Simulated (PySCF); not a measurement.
# From a computed spectrum to the compound

A species of 10 atoms with charge 0 has these harmonic modes (PBE0, small Gaussian bases with core potentials, PySCF 2.14.0):

```csv
cm⁻¹,km/mol,symmetry
13,6.8,a2''
22,0.4,e'
22,0.4,e'
84,0.0,a2'
88,0.0,e''
88,0.0,e''
110,48.2,a2''
138,4.9,e'
138,4.9,e'
265,0.0,a1'
296,196.6,e'
296,196.6,e'
524,0.0,a2'
526,17.9,e'
526,17.9,e'
532,0.0,e''
532,0.0,e''
535,30.8,a2''
993,41.6,e'
993,41.6,e'
996,0.0,a1'
2086,3593.6,e'
2086,3593.6,e'
2137,0.0,a1'
```

Q: Which species is it, and in which structure?

A: Yb(NCS)3 (singlet in the valence; each metal's 4f electrons, 13 of them, lie in its core potential, out of spins and levels):
```xyz
10

Yb    0.0000    0.0000    0.0000
N     2.1337    0.0000    0.0000
C     3.3387    0.0000    0.0000
S     4.9146    0.0000    0.0000
N    -1.0668    1.8479    0.0000
C    -1.6693    2.8914    0.0000
S    -2.4573    4.2562    0.0000
N    -1.0669   -1.8478    0.0000
C    -1.6694   -2.8914    0.0000
S    -2.4573   -4.2562    0.0000
```
Ideal gas at 298.15 K and 1 bar: S = 519.2 J/(mol K), Cp = 162.9 J/(mol K), H − H(0 K) = 35.3 kJ/mol (rigid rotor, harmonic modes, spin degeneracy alone, that of the 4f electrons in the core included; the modes under 60 cm⁻¹ make these uncertain). An lcecp potential fixes the number of 4f electrons, so in runs with it no electron can move into or out of that shell.
 Other answers can fit too; this one was computed.

Timing: a run of the PySCF calculation behind this (10 atoms in its input) took 1.7 min on 4 threads of Arm Neoverse V2. The host was shared with other jobs.
